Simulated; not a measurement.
The numbers below are computed, except where a source is named.
Question: Coulomb parameter of the 5d shell of neutral rhenium in the model configuration [Xe] 4f14 5d3 6s2 6p2, as a second difference U = [E(n + 0.5) + E(n - 0.5) - 2 E(n)] / (0.5)^2 with all orbitals relaxed. "Bare": the charge of the atom changes with n. "Screened": the 6p shell takes up the change at fixed total charge, which measures U(5d,5d) + U(6p,6p) - 2 U(5d,6p). Code: a radial shooting solver on a logarithmic mesh with Libxc functionals. Model: scalar-relativistic Kohn-Sham, PBE, spin-unpolarised, spherical densities, finite nucleus; Fermi nuclear charge, rms radius 5.3698 fm. Estimate both.

Answer: U(bare) = 9.035 eV, U(screened by 6p) = 2.180 eV, against the Slater integral F0(5d,5d) = 14.261 eV with frozen orbitals. The step up makes a negative ion, whose loosely bound charge lowers the bare value.

Cost: 5 timed runs behind this took 0.17 to 0.18 s of wall time each (median 0.17 s), on one thread (processor not recorded).
